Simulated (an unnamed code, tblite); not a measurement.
Spin states of Co(trop)3 (C21H15CoO6), formally d⁶, each relaxed with r2SCAN-D4/def2-SVP in the unnamed code. Electronic energies in the gas phase.

The xTB rows come from tblite. Single mean-field runs in def2-TZVP are fitted with def2-universal-jkfit.

Singlet geometry (D3 within 0.1 Å):

```xyz
43

Co   -0.002   -0.001   -0.006
O     0.184   -1.296   -1.353
C     1.299   -1.931   -1.277
C     1.578   -2.939   -2.227
C     2.694   -3.760   -2.366
C     3.863   -3.822   -1.600
C     4.181   -3.042   -0.482
C     3.449   -2.035    0.141
C     2.175   -1.507   -0.169
O     1.696   -0.567    0.564
H     0.768   -3.066   -2.952
H     2.643   -4.463   -3.205
H     4.610   -4.561   -1.907
H     5.154   -3.250   -0.023
H     3.900   -1.552    1.014
O    -1.725    0.474   -0.584
C    -2.645   -0.224   -0.020
C    -3.995    0.024   -0.356
C    -5.162   -0.581    0.103
C    -5.332   -1.612    1.034
C    -4.328   -2.289    1.734
C    -2.945   -2.126    1.693
C    -2.154   -1.232    0.938
O    -0.876   -1.267    1.073
H    -4.101    0.824   -1.096
H    -6.085   -0.184   -0.334
H    -6.362   -1.922    1.236
H    -4.676   -3.069    2.421
H    -2.343   -2.777    2.336
O     0.808    1.329   -1.055
C     0.923    2.447   -0.433
C     1.522    3.541   -1.097
C     1.760    4.841   -0.656
C     1.473    5.437    0.577
C     0.860    4.835    1.681
C     0.390    3.534    1.842
C     0.395    2.443    0.944
O    -0.100    1.320    1.326
H     1.835    3.291   -2.116
H     2.246    5.491   -1.392
H     1.759    6.487    0.690
H     0.725    5.481    2.556
H    -0.061    3.278    2.807
```

Triplet geometry (C2 within 0.1 Å):

```xyz
43

Co    0.024    0.050   -0.065
O     1.842    0.007    0.403
C     2.421    1.155    0.420
C     3.795    1.212    0.744
C     4.656    2.304    0.808
C     4.404    3.661    0.573
C     3.185    4.244    0.214
C     1.942    3.651    0.004
C     1.546    2.296    0.087
O     0.326    1.980   -0.145
H     4.218    0.227    0.965
H     5.688    2.058    1.083
H     5.255    4.340    0.685
H     3.204    5.331    0.075
H     1.112    4.310   -0.271
O    -0.186   -1.902    0.340
C    -0.536   -2.189    1.528
C    -0.734   -3.543    1.894
C    -1.097   -4.112    3.111
C    -1.373   -3.507    4.342
C    -1.347   -2.138    4.626
C    -1.059   -1.056    3.798
C    -0.705   -1.008    2.427
O    -0.498    0.115    1.869
H    -0.561   -4.229    1.058
H    -1.176   -5.206    3.097
H    -1.636   -4.175    5.168
H    -1.593   -1.868    5.660
H    -1.110   -0.059    4.249
O     0.342   -0.280   -1.967
C    -0.733   -0.219   -2.661
C    -0.664   -0.369   -4.066
C    -1.672   -0.351   -5.027
C    -3.052   -0.182   -4.873
C    -3.751    0.016   -3.677
C    -3.279    0.099   -2.371
C    -1.959    0.015   -1.873
O    -1.770    0.153   -0.608
H     0.362   -0.522   -4.417
H    -1.326   -0.491   -6.058
H    -3.651   -0.209   -5.789
H    -4.837    0.123   -3.779
H    -4.018    0.267   -1.580
```

Quintet geometry (D3 within 0.1 Å):

```xyz
43

Co    0.0038    0.0028    0.0020
O    -1.3945   -0.3001    1.4015
C    -1.0010   -0.8251    2.4921
C    -1.9234   -1.0284    3.5478
C    -1.7469   -1.6040    4.8028
C    -0.5991   -2.1542    5.3844
C     0.6774   -2.2425    4.8179
C     1.1337   -1.8117    3.5755
C     0.4480   -1.1646    2.5183
O     1.0817   -0.8293    1.4665
H    -2.9285   -0.6710    3.2993
H    -2.6490   -1.6342    5.4246
H    -0.7124   -2.5610    6.3940
H     1.4391   -2.7177    5.4467
H     2.1916   -1.9785    3.3465
O    -1.2265    1.0934   -1.1364
C    -1.1380    2.3576   -1.0173
C    -1.9434    3.1973   -1.8252
C    -2.0504    4.5848   -1.8602
C    -1.3909    5.5546   -1.0971
C    -0.4349    5.3396   -0.0977
C     0.1068    4.1488    0.3774
C    -0.1473    2.8077   -0.0017
O     0.4965    1.8611    0.5544
H    -2.5760    2.6300   -2.5162
H    -2.7664    4.9714   -2.5945
H    -1.6527    6.5969   -1.3036
H    -0.0464    6.2444    0.3835
H     0.8602    4.2232    1.1690
O    -0.4423   -1.6945   -0.9589
C     0.3618   -2.0548   -1.8774
C     0.1393   -3.2705   -2.5697
C     0.8457   -3.8566   -3.6163
C     1.9859   -3.4071   -4.2918
C     2.7018   -2.2287   -4.0520
C     2.4881   -1.2319   -3.1043
C     1.4881   -1.1095   -2.1082
O     1.5041   -0.1132   -1.3162
H    -0.7422   -3.8058   -2.2010
H     0.4399   -4.8134   -3.9643
H     2.3584   -4.0476   -5.0973
H     3.5673   -2.0637   -4.7039
H     3.1933   -0.3940   -3.0931
```

Run but left out: HF/def2-SVP, MP2/def2-SVP (singlet: restricted singlet, unstable towards broken spin symmetry).

Only these spin states were relaxed.

```tsv
level	triplet − singlet (kJ/mol)	quintet − singlet (kJ/mol)	lowest of these	remarks
GFN1-xTB	171.1	328.2	singlet	–
GFN2-xTB	174.8	334.7	singlet	–
PBE-D4/def2-TZVP	84.3	84.0	singlet	restricted SCF unstable in HF (singlet)
r2SCAN-D4/def2-TZVP	84.2	57.7	singlet	restricted SCF unstable in HF (singlet)
PBE0-D4/def2-TZVP	64.2	26.7	singlet	restricted SCF unstable in HF (singlet)
CAM-B3LYP-D4/def2-TZVP	77.1	56.5	singlet	restricted SCF unstable in HF (singlet)
ωB97M-V/def2-TZVP	87.1	68.2	singlet	restricted SCF unstable in HF (singlet)
```

```json
{"state": "singlet", "donor atoms": "6", "mean metal–ligand distance (Å)": "1.878", "range (Å)": "1.88–1.88", "Mulliken spin on the metal (PBE0)": "0"}
{"state": "triplet", "donor atoms": "6", "mean metal–ligand distance (Å)": "1.946", "range (Å)": "1.88–2.00", "Mulliken spin on the metal (PBE0)": "1.82"}
{"state": "quintet", "donor atoms": "6", "mean metal–ligand distance (Å)": "2.000", "range (Å)": "2.00–2.00", "Mulliken spin on the metal (PBE0)": "3.12"}
```

⟨S²⟩ at PBE0-D4/def2-TZVP: singlet 0.00 (pure 0.00), triplet 2.06 (pure 2.00), quintet 6.02 (pure 6.00).

Change of the quintet − singlet gap on mixing in exact exchange, in kJ/mol: PBE to PBE0 (25 % exact exchange) -57.3.

The xTB methods have no term that favours high spin, so they put low spin too low.

Wall time of the runs with 43 atoms in the input: PBE-D4/def2-TZVP single point in the unnamed code (3 runs), 9 to 13 s each on one NVIDIA H100 GPU, with 4 threads; r2SCAN-D4/def2-TZVP single point in the unnamed code (3 runs), 9.5 to 18 s each on one NVIDIA H100 GPU, with 4 threads; PBE0-D4/def2-TZVP single point in the unnamed code (3 runs), 11 to 22 s each on one NVIDIA H100 GPU, with 4 threads; wB97M-V/def2-TZVP single point in the unnamed code (3 runs), 12 to 64 s each on one NVIDIA H100 GPU, with 4 threads; CAM-B3LYP-D4/def2-TZVP single point in the unnamed code (3 runs), 11 to 34 s each on one NVIDIA H100 GPU, with 4 threads; r2SCAN-D4/def2-SVP relaxation in the unnamed code (3 runs), 18 to 50 s each on one NVIDIA H100 GPU, with 4 threads. They ran on 4 threads of AMD EPYC 7R13, plus one NVIDIA H100 GPU. The hosts and some GPUs were shared, so the times are rough. The unnamed code was a development build.
